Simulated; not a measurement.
Values are calculated unless marked as measured or tabulated.
Q: These are the eigenvalues of the occupied orbitals of an atom or ion with whole-number occupations (eV). Level of theory: non-relativistic Kohn-Sham, PBE, spin-polarised, spherical densities, point nucleus (a radial shooting solver on a logarithmic mesh with Libxc functionals).

orbital  eigenvalue
1s down   -116433.4
1s up     -116433.4
2s up     -22000.85
2s down   -21999.77
2p up     -21391.04
2p down   -21390.41
3s up     -7016.708
3s down   -7000.373
3p up     -6718.082
3p down   -6703.372
3d up     -6162.177
3d down   -6151.820
4s up     -3021.275
4s down   -3007.724
4p up     -2880.601
4p down   -2866.784
4d up     -2622.039
4d down   -2607.149
4f up     -2278.090

Which element is it, and in what charge state? The configuration may be excited. Open shells, if any, are filled with parallel spins first.

A: Z = 98, californium, charge +45: Cf45+ in [Kr] 4d10 4f7. The list shows which subshells hold electrons but not how many an open one holds; the 1s level, -4278.9 hartree, gives Z - s = 92.5 by -(Z - s)^2/2, which with screening narrows Z to a few neighbours, and the depths of the outer levels then fix element, charge and occupations together.

The calculation behind this took 0.24 s of wall time on one thread (processor not recorded).
